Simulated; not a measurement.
Results of a calculation; reference values are marked as such.
All-electron atom: the lutetium ion Lu3+ in [Xe] 4f14 (the NIST ground configuration).

Code: a radial shooting solver on a logarithmic mesh with Libxc functionals. Model: scalar-relativistic Kohn-Sham, r2SCAN, spin-unpolarised, spherical densities, finite nucleus; meta-GGA in the generalised Kohn-Sham scheme; Fermi nuclear charge, rms radius 5.37 fm.

Energy parts (hartree):
part                       energy
total                 -14561.5325
kinetic                15907.6703
electron-nucleus      -35815.0813
Hartree                 5645.9046
exchange-correlation    -300.0260

Orbitals (lengths in bohr, moments of r in powers of bohr; <r^-3> diverges for s and p1/2; r(90%) holds 90 % of the orbital's charge):
orbital  occ.  eigenvalue (hartree)  <r^-3>  r(90%)      <r^2>       <r^4>
1s          2             -2327.679       -  0.0351  0.0005123   7.081e-07
2s          2             -397.9397       -   0.127   0.007918   0.0001082
2p          6             -350.1085   16860   0.119   0.006496  0.00008359
3s          2             -91.27020       -   0.311    0.05156    0.004010
3p          6             -76.84553    3711   0.317    0.05218    0.004279
3d         10             -59.50352   483.2   0.299    0.04345    0.003339
4s          2             -19.13619       -   0.687     0.2581     0.09686
4p          6             -14.38325   839.4   0.738     0.2935      0.1289
4d         10              -8.15216   92.66   0.823     0.3485      0.1985
5s          2              -3.28147       -    1.69      1.536       3.489
5p          6              -2.16564   109.0    1.99      2.108       6.795
4f         14              -1.32825   13.94    1.23     0.6675       1.233
5d          0              -0.89730   6.009    3.05      4.638       36.59
6s          0              -0.84827       -    4.15      9.398       127.2

The highest occupied level is 4f at -36.143 eV. The electron density at the nucleus is 1.176e+06 e/bohr^3 (large components only). For comparison, the ionisation energy in NIST's Atomic Spectra Database is 45.25 eV (semi-empirical). In exact Kohn-Sham theory the highest level is minus the ionisation energy, but local and semilocal functionals leave it too shallow, through self-interaction and a potential that decays too fast; potentials with the right tail come closer.

Run time: the calculation behind this took 0.2 s of wall time on one thread (processor not recorded).
